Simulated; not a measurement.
Reactions of C2H8GeO, SMILES `OC[CH2][GeH3]`.

Gas-phase electronic energies from the program, PBE0-D4/def2-TZVP geometries. CCSD(T)/CBS is the MP2 limit (def2-TZVPP, def2-QZVPP) plus CCSD(T) − MP2 in def2-TZVPP, frozen cores. This one scheme is used for every species, atoms too. No spin–orbit coupling; open shells (•) take unrestricted orbitals. Spin–orbit coupling would lower the free atoms: a little for C, O; clearly for Ge. For Br, Ge outer-core shells are correlated without core-valence functions, so the limit isn't a true one: a few kJ/mol of doubt a bond, and 10 to 20 or more in all where bonds break to atoms. Scalar relativity is left out up to krypton. Each species was taken in one conformer, which may not be the lowest.

Order these by ΔE at CCSD(T)/CBS, lowest first. (Best estimate.)
A. `OC[CH2][GeH3]` + `FBS` → `FB(S)[CH2][GeH3]` + CH₃OH
B. `OC[CH2][GeH3]` + `CCN[SiH2]Cl` → `CC[N]([GeH3])[SiH2]Cl` + `CCO`
C. `OC[CH2][GeH3]` → `C[O][GeH2][CH3]`
D. `OC[CH2][GeH3]` → 2 C• + Ge• + 8 H• + O•
E. `OC[CH2][GeH3]` + HBr → `[GeH3][CH2]CBr` + H₂O
F. `OC[CH2][GeH3]` + `N[SiH3]` → `OCCN[SiH3]` + GeH₄
G. `OC[CH2][GeH3]` → `[CH2][GeH3]`• + `[CH2]O`•

C (-65.1 kJ/mol), A (-53.6 kJ/mol), E (-41.3 kJ/mol), B (-26.1 kJ/mol), F (+53.3 kJ/mol), G (+384.4 kJ/mol), D (+4149.3 kJ/mol).

Largest T1 diagnostic: 0.016, for `[CH2]O`•.

Wall times of runs on species here (2 to 16 atoms): PBE0-D4/def2-TZVPP single point (16 runs), 0.2 to 7 s each on 2 to 4 threads, plus one NVIDIA H100 GPU for one of the runs; CCSD(T)/def2-QZVPP single point (6 runs), 1.4 s to 3.1 min each on 2 to 4 threads. They ran on various AMD EPYC, Arm Neoverse and Intel Xeon processors (where recorded). Some hosts and some GPUs were shared, and the program was a development build.
